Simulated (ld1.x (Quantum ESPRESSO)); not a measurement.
# Logarithmic derivatives: Th, PAW

thorium (Th), PAW, made with ld1.x (Quantum ESPRESSO) 7.5 (PBEsol, scalar-relativistic). Core [Xe] 4f14 5d10, reference 5f0 6s2 6p6 6d2 7s2 7p0. Waves: 6s (bound): rcut 2.05, rcutus 2.40 bohr; 7s (bound): rcut 2.05, rcutus 2.40 bohr; 6p (bound): rcut 2.55, rcutus 3.20 bohr; 7p (bound, empty): rcut 2.55, rcutus 3.20 bohr; 6d (bound): rcut 3.70, rcutus 4.30 bohr; 6d channel at 4.1 Ry: rcut 3.70, rcutus 4.30 bohr; 5f (bound, empty): rcut 1.15, rcutus 1.45 bohr; 5f channel at 0.05 Ry: rcut 1.15, rcutus 1.45 bohr. Local part: all-electron potential smoothed inside 3.40 bohr (lloc = -2). Core correction: Bessel-smoothed model core inside 1.00 bohr. Augmentation charge: BESSEL, radius 1.10 bohr.

The phase is arctan(r·u′/u) with u = r·R(r), unwrapped; energies in Ry, scanned from -5 to 5 Ry. A pole is an energy at which the radial function vanishes at the test radius. The pseudo phase is shifted by a multiple of π to meet the all-electron one at the reference energy, and phase errors are pseudo minus all-electron; the curves can meet again beyond the range given. Levels narrower than the energy grid can be missing from the lists of poles.

Q: For each channel, where are the poles, and over which energies does the pseudopotential scatter like the atom?

A:

```json
{"channel": "s", "radius (bohr)": "4.62", "reference energy (Ry)": "-0.33", "poles, all-electron": "-3.37, 0.12, 2.96", "poles, pseudo": "-3.37, 0.12, 2.92", "unbroken range about the reference energy with phases within 0.05 rad": "below 4.2", "phase error 1 Ry above the reference energy (rad)": "-0.001"}
{"channel": "p", "radius (bohr)": "4.62", "reference energy (Ry)": "-0.09", "poles, all-electron": "-1.70, 0.83, 3.98", "poles, pseudo": "-1.70, 0.83, 3.68", "unbroken range about the reference energy with phases within 0.05 rad": "below 1.9", "phase error 1 Ry above the reference energy (rad)": "-0.001"}
{"channel": "d", "radius (bohr)": "4.62", "reference energy (Ry)": "-0.23", "poles, all-electron": "-0.07, 2.07", "poles, pseudo": "-0.04, 2.95", "unbroken range about the reference energy with phases within 0.05 rad": "-0.3 to 0.0", "phase error 1 Ry above the reference energy (rad)": "+0.874"}
{"channel": "f", "radius (bohr)": "4.62", "reference energy (Ry)": "-0.28", "poles, all-electron": "-0.27, 1.46, 4.05", "poles, pseudo": "-0.27, 1.47, 4.29", "unbroken range about the reference energy with phases within 0.05 rad": "below 2.3", "phase error 1 Ry above the reference energy (rad)": "+0.002"}
```

Phases in the d channel:

| E (Ry) | all-electron | pseudo |
| --- | --- | --- |
| -5.00 | 1.473 | 1.474 |
| -4.48 | 1.467 | 1.468 |
| -3.96 | 1.460 | 1.462 |
| -3.44 | 1.452 | 1.454 |
| -2.92 | 1.441 | 1.444 |
| -2.40 | 1.427 | 1.432 |
| -1.88 | 1.407 | 1.414 |
| -1.36 | 1.373 | 1.385 |
| -0.84 | 1.299 | 1.323 |
| -0.32 | 0.246 | 0.338 |
| 0.20 | -1.776 | -1.692 |
| 0.72 | -2.475 | -1.829 |
| 1.24 | -4.430 | -2.102 |
| 1.76 | -4.655 | -3.665 |
| 2.28 | -4.745 | -4.484 |
| 2.80 | -4.834 | -4.670 |
| 3.32 | -5.072 | -4.856 |
| 3.84 | -7.298 | -7.227 |
| 4.36 | -7.713 | -7.708 |
| 4.88 | -7.799 | -7.787 |

Timing: the calculation behind this took 3.6 s (wall time) on one thread (processor not recorded).
